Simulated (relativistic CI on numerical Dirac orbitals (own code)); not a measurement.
**What each ingredient does to the levels of Hs⁷⁸⁺**

Base calculation: Dirac-Coulomb-Breit CI, KLI orbitals optimised for each configuration, model QED (radiative potential, 1s self-energy scaled to tabulated hydrogen-like ionisation energies), unscaled Slater integrals.

Configuration list (outside the closed core [Ar]): 3d10.4s2, 3d10.4s.4p, 3d10.4p2, 3d10.4s.4d, 3d10.4s.4f, 3d10.4d2, 3d10.4f2, 3d10.4p.4d, 3d10.4p.4f, 3d10.4d.4f, 3d10.4s.5s, 3d10.4s.5p, 3d10.4s.5d, 3d10.4s.5f, 3d10.4s.5g, 3d10.4s.6s, 3d9.4s2.4p, 3d10.4s.6p, 3d10.4s.6d, 3d10.4s.6f, 3d9.4s2.4d, 3d10.4s.7s, 3d9.4s2.4f, 3d9.4s2.5s, 3d9.4s2.5p, 3d9.4s2.5d. Double excitations out of closed p, d and f shells are left out; levels of such configurations are missing from the list, as are those of other unlisted configurations, and high levels can miss mixing partners. These lack a partner that the ground configuration has and come out too high: 3d9.4s2.4p, 3d9.4s2.4d, 3d9.4s2.4f, 3d9.4s2.5s, 3d9.4s2.5p.

The lowest level and the first level of each name with at least 55 % of one term (blank where a level has no safe partner in the second run):

```
           Level  Base (eV)  Shift (eV)
   3d10.4s2 1S_0       0.00        0.00
3d10.4s.4p 3P°_0     176.35       +0.92
3d10.4s.4p 3P°_1     190.90       -0.46
   3d10.4p2 3P_0     399.69       -0.89
3d10.4s.4p 3P°_2     962.40       +0.71
3d10.4s.4p 1P°_1     990.28       -1.98
   3d10.4p2 3P_1    1172.47       +0.23
   3d10.4p2 1D_2    1174.40       +0.41
 3d10.4s.4d 3D_1    1247.64       +0.18
 3d10.4s.4d 3D_2    1257.44       -0.90
 3d10.4s.4d 3D_3    1392.95       +0.19
 3d10.4s.4d 1D_2    1407.35       -1.39
3d10.4p.4d 3F°_2    1432.90       +1.38
3d10.4s.4f 3F°_2    1680.49       -0.18
3d10.4s.4f 3F°_3    1683.42       -0.37
3d10.4s.4f 3F°_4    1725.97       -0.08
3d10.4s.4f 1F°_3    1734.86       -1.15
 3d10.4p.4f 3G_3    1874.01       +0.30
   3d10.4p2 3P_2    1961.68       -0.25
   3d10.4p2 1S_0    1976.35       -1.51
3d10.4p.4d 3P°_0    2236.70       -0.53
3d10.4p.4d 3P°_1    2238.86       -0.75
```

At this charge energies of transitions that change n are usually good to better than 1 %, and those within a shell (Δn = 0) to a few per cent.

Question: One thing was changed in a second run, which moved the levels as shown. Which?
A. Breit term removed
B. configuration mixing switched off
C. one mean potential for all configurations
D. QED terms removed
E. valence Slater integrals scaled by 0.9

Answer: E. Valence Slater integrals scaled by 0.9. Scaling acts on the splittings between terms and on the mixing, and leaves the fine structure of pure LS terms nearly alone; in jj coupling it moves the levels of one term differently.

LS names give the leading component of a level, which can be under half, so a name can repeat, a term be missing and a line seem to break the LS rules.

Cost: two timed runs behind this took 1.8 s of wall time each, on one thread of Arm Neoverse V2. The hosts were shared with other jobs, which can slow a run.
